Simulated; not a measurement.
The numbers below are computed, except where a source is named.
The erbium ion Er+, configuration [Kr] 4d10 4f12.5 5s1.5 5p6 6s1 (fractional occupations, a model configuration). Code: a radial shooting solver on a logarithmic mesh with Libxc functionals. Model: Dirac Kohn-Sham, PBE, spin-unpolarised, spherical densities, finite nucleus; open shells are shared between the two j in proportion to 2j + 1; Fermi nuclear charge, rms radius 5.2516 fm.

Unscreened Slater integrals over Kohn-Sham orbitals (hartree). Large and small components are both included. Empty in this configuration: 5d3/2.

integral,value
"F0(4f7/2,4f7/2)",1.1210
"F2(4f7/2,4f7/2)",0.51212
"F4(4f7/2,4f7/2)",0.31763
"F6(4f7/2,4f7/2)",0.22752
"F0(4f7/2,6s1/2)",0.32376
"G3(4f7/2,6s1/2)",0.012987
"F0(4f7/2,4f5/2)",1.1342
"F2(4f7/2,4f5/2)",0.51918
"F4(4f7/2,4f5/2)",0.32220
"G2(4f7/2,4f5/2)",0.51783
"G4(4f7/2,4f5/2)",0.32140
"G6(4f7/2,4f5/2)",0.23028
"F0(4f7/2,5p3/2)",0.70367
"F2(4f7/2,5p3/2)",0.23755
"G2(4f7/2,5p3/2)",0.13151
"G4(4f7/2,5p3/2)",0.098694
"F0(4f7/2,5d3/2)",0.44539
"F2(4f7/2,5d3/2)",0.098235
"G3(4f7/2,5d3/2)",0.040445
"G5(4f7/2,5d3/2)",0.029533
"F0(6s1/2,6s1/2)",0.24893
"F0(6s1/2,4f5/2)",0.32430
"G3(6s1/2,4f5/2)",0.012306
"F0(6s1/2,5p3/2)",0.30938
"G1(6s1/2,5p3/2)",0.026412
"F0(6s1/2,5d3/2)",0.27687
"G2(6s1/2,5d3/2)",0.099359
"F0(4f5/2,4f5/2)",1.1477
"F2(4f5/2,4f5/2)",0.52653
"F4(4f5/2,4f5/2)",0.32696
"F0(4f5/2,5p3/2)",0.70749
"F2(4f5/2,5p3/2)",0.23555
"G2(4f5/2,5p3/2)",0.12756
"G4(4f5/2,5p3/2)",0.096248
"F0(4f5/2,5d3/2)",0.44660
"F2(4f5/2,5d3/2)",0.096156
"G1(4f5/2,5d3/2)",0.053182
"G3(4f5/2,5d3/2)",0.038480
"F0(5p3/2,5p3/2)",0.58912
"F2(5p3/2,5p3/2)",0.31529
"F0(5p3/2,5d3/2)",0.41409
"F2(5p3/2,5d3/2)",0.18023
"G1(5p3/2,5d3/2)",0.20404
"G3(5p3/2,5d3/2)",0.12322
"F0(5d3/2,5d3/2)",0.33538
"F2(5d3/2,5d3/2)",0.16433

The run behind this took 0.18 s of wall time on one thread of AMD EPYC 7R43. The host was shared, so the time is rough.
